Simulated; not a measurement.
Compare A (`FC[SiH2]Br`) with its isomer B (`FC([SiH3])Br`).

Computed with an electronic-structure code on PBE0-D4/def2-TZVP structures; ΔE is electronic, products minus reactants. CCSD(T)/CBS is the MP2 limit (def2-TZVPP, def2-QZVPP) plus CCSD(T) − MP2 in def2-TZVPP, frozen cores. DFT in def2-TZVPP. B3LYP here is the variant with VWN-RPA as its local correlation; programs differ in this. For Br outer-core shells are correlated without core-valence functions, which leaves a few kJ/mol of doubt a bond. Scalar relativity is left out up to krypton. Each species was taken in one conformer, which may not be the lowest.

Question: Which isomer does CCSD(T)/CBS put lower? Give the gap. (Best estimate.)

Answer: the program gave: A, by 145.7 kJ/mol.

Question: Give E(B) − E(A) in kJ/mol with CCSD/def2-TZVPP, B3LYP-D4, B3LYP, MP2/def2-TZVPP, ωB97M-V, PBE-D4, B2PLYP. (An estimate is asked.)

Answer: Computed: CCSD/def2-TZVPP 144.8, B3LYP-D4 140.6, B3LYP 142.3, MP2/def2-TZVPP 145.6, ωB97M-V 145.0, PBE-D4 135.0, B2PLYP 143.7. None reverses the order clearly.

Largest T1 diagnostic: 0.010.

From PBE to PBE0 (25 % exact exchange), in def2-TZVPP and without D4, E(B) − E(A) moves by +9.2 kJ/mol. In def2-TZVPP, CCSD(T) changes the Hartree–Fock value by −18.2 kJ/mol (the triples alone add −3.9 kJ/mol) and MP2 changes it by −13.5 kJ/mol.

Wall-clock times of runs on species here (8 atoms): PBE-D4/def2-TZVPP single point (2 runs), 1.8 to 1.9 s each; B97M-V/def2-TZVPP single point, 7.5 s; MP2/def2-QZVPP single point (2 runs), 15 to 16 s each; PBE0-D4/def2-TZVP vibrational analysis, 93 s. They ran on 4 threads of Arm Neoverse V1. The hosts were shared, and the program was a development build.
